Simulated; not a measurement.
Ideal-gas functions of AlFH2SSi, SMILES `[F][Al]1[SiH2][S]1` at 500 K and 1 bar, from a frequency run at PBE0-D4/def2-TZVP.

Molar mass 108.15 g/mol, point group Cs (symmetry number 1), electronic degeneracy 1, moments of inertia 79.884, 217.844, 291.84 u Å². Harmonic wavenumbers (cm⁻¹, unscaled): 163, 167, 349, 414, 438, 518, 583, 695, 909, 953, 2213, 2226.

Use S(trans) = R[1.5 ln M + 2.5 ln T − 1.1517]; rotational temperatures θ = 24.2544 K / I; S(rot) = R[ln(√π/σ · √(T³/θAθBθC)) + 1.5]; for each mode x = 1.438777 ν̃/T, S = R[x/(eˣ − 1) − ln(1 − e⁻ˣ)] and H = RT x/(eˣ − 1); 1 cm⁻¹ = 0.0119627 kJ/mol; R = 8.31446 J/(mol·K).

Q: By hand: the entropy, in J/(mol·K).

A: Translation 178.0. Rotation: θ = 0.3036, 0.1113, 0.0831 K, giving 119.2. Vibration, mode by mode: 14.68, 14.49, 8.62, 7.33, 6.92, 5.72, 4.92, 3.81, 2.35, 2.12, 0.11, 0.10, in all 71.2. Electronic 0.0. Sum 368.4 J/(mol·K).

Q: By hand: H − E and G − E in kJ/mol, counted from the electronic energy.

A: Zero-point energy ½ × 9628 × 0.0119627 = 57.6; thermal vibration 19.6; translation, rotation and pV give 4 RT = 16.6. H − E = 93.8 kJ/mol, and G − E = 93.8 − 500 × 368.4/1000 = -90.4 kJ/mol.

Vibration gives 19 % of the entropy.

Wall-clock times of runs on this molecule (6 atoms): PBE0-D4/def2-TZVP relaxation, 20 s; PBE0-D4/def2-TZVP vibrational analysis, 68 s. They ran on 2 threads of Arm Neoverse V2. The hosts were shared, and the program was a development build.
